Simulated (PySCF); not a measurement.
Species: C6H13Cl.
SMILES with atom numbers: `[CH3:1][CH:2]([CH3:3])[C@H:4]([CH3:5])[CH2:6][Cl:7]` (hydrogens: H8, H9, H10 on C1; H11 on C2; H12, H13, H14 on C3; H15 on C4; H16, H17, H18 on C5; H19, H20 on C6)

Structure used (GFN2-xTB), in Å, numbered top down from 1:
```xyz
20
C6H13Cl angstrom
C      1.5691    1.1517   -0.6449
C      0.7634    0.3206    0.3532
C      1.3066   -1.1065    0.3975
C     -0.7521    0.3939    0.0615
C     -1.5797   -0.0620    1.2624
C     -1.1339   -0.4054   -1.1795
Cl    -2.8102   -0.0433   -1.6785
H      2.6175    1.1665   -0.3555
H      1.2089    2.1776   -0.6740
H      1.5047    0.7348   -1.6471
H      0.9062    0.7662    1.3444
H      1.2816   -1.5641   -0.5884
H      0.7359   -1.7247    1.0847
H      2.3402   -1.0947    0.7363
H     -0.9923    1.4457   -0.1320
H     -2.6391    0.0647    1.0550
H     -1.3298    0.5277    2.1407
H     -1.4010   -1.1106    1.4864
H     -1.0946   -1.4777   -0.9934
H     -0.5064   -0.1497   -2.0319
```

Computed at PBE0/pcSseg-1 (PySCF, non-relativistic), with Q(35Cl) = −0.0817 b: Cl7, 35Cl (I = 3/2): χzz = -74.60 MHz, η = 0.020.

(1) Find the zero-field quadrupole resonance frequencies of 35Cl at Cl7.

(2) Apply the simplest Townes–Dailey estimate (no s hybridisation, no π bonding), ionic character = 1 − χzz/χ0, where χ0 is the coupling for one missing p electron along the bond: −109.74 MHz for 35Cl.

Results:

(1) From ν = (|χ|/2)√(1 + η²/3): ν = 37.30 MHz (alkyl chlorine). For 37Cl the ratio of quadrupole moments, 0.7881, gives 29.40 MHz.

(2) Cl7 on C6: 1 − (-74.60)/(-109.74) = 0.32. In this model a purely covalent bond gives χ0 and a free halide ion gives zero; s hybridisation or π bonding, where present, is counted here as ionic character.

In a crystal, neighbours and librations shift these lines. Geometry: GFN2-xTB, one conformer, isolated molecule. GFN2-xTB bond lengths can be off by several hundredths of an ångström, more for odd bonds, and the gradients follow them. The small basis limits the accuracy of the gradients.

The run behind these numbers computed NMR shieldings as well. Hardware: one thread of an Arm Neoverse V1, no GPU, shared host with 32 logical CPUs at a one-minute load of 20. Cost: 39 s (grids of density and orbitals included), 0.85 GiB resident at most.
